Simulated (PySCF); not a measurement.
Numbering as in the mapped SMILES `[N:1]#[C:2]/[CH:3]=[C:4]1[CH:5]=[CH:6]/[C:7](=[CH:8]\[F:9])[SiH2:10]/1`; H(Xn) means a hydrogen on atom n.

PySCF 2.14.0 with density-fitted response routines calculation with structure optimised with GFN2-xTB and σ from GIAO-PBE0/pcSseg-1; fast rotation and ring inversion assumed for equivalent nuclei, a single conformation, in vacuum, no relativistic terms.

Chemical shifts δ = σref − σ; TMS for 13C (σ = 186.93 ppm), 1H (σ = 31.72 ppm), 29Si (σ = 349.16 ppm); 15N (σ = 267.73 ppm) vs NH3; 19F (σ = 170.95 ppm) against CFCl3, all at this level.

| atoms | nucleus | count | Hirshfeld charge | δ (ppm) |
| --- | --- | --- | --- | --- |
| C6 | 13C | 1 | -0.03 | 148.8 |
| H(C3) | 1H | 1 | 0.07 | ? |
| F9 | 19F | 1 | -0.08 | ? |
| H(C6) | 1H | 1 | 0.06 | 7.54 |
| C2 | 13C | 1 | 0.07 | 125.2 |
| Si10 | 29Si | 1 | 0.35 | -53.5 |
| H(C5) | 1H | 1 | 0.06 | 6.82 |
| C8 | 13C | 1 | 0.06 | 162.2 |
| C3 | 13C | 1 | -0.04 | ? |
| N1 | 15N | 1 | -0.22 | 324.9 |
| C5 | 13C | 1 | -0.05 | 144.7 |
| C7 | 13C | 1 | -0.12 | 119.8 |
| C4 | 13C | 1 | -0.06 | ? |
| H(Si10) | 1H | 2 | -0.06 | ? |
| H(C8) | 1H | 1 | 0.06 | 6.77 |

Task: Fill in the missing shifts.

Result: 
- C4: 170.2 ppm, fully substituted alkene carbon
- C3: 110.9 ppm, alkene CH; the olefinic region
- H(C3): 5.92 ppm, hydrogen on an alkene CH; a vinylic proton, deshielded by the sp2 carbon and the C=C anisotropy
- H(Si10): 4.97 ppm, hydrogen on a silicon bonded to 2 C, in a 5-membered ring
- F9: -82.1 ppm, vinylic fluorine

Shifts are as computed. Against solution values, carbons near 30 ppm lie about +3 ppm off and those near 130 ppm about +5 ppm. Of 1309 compounds with measured shifts, 239 miss one by over three times the rms of a fit or turn the order of signals round; such compounds aren't used in these exercises. Unscaled 19F shifts against computed CFCl3 carry errors that often reach 10 to 50 ppm. Experimental scales use liquid or dissolved standards, which lie at an offset from isolated NH3 (liquid NH3: subtract about 20 ppm). Unscaled 15N shifts of sp2 nitrogen come out 20 to 40 ppm too high even then.

Run time: the PBE0/pcSseg-1 NMR shielding run behind this (16 atoms in its input) took 76 s on one thread of Arm Neoverse N1, with a peak memory of 0.91 GiB. The host was shared with other jobs, which can slow a run.
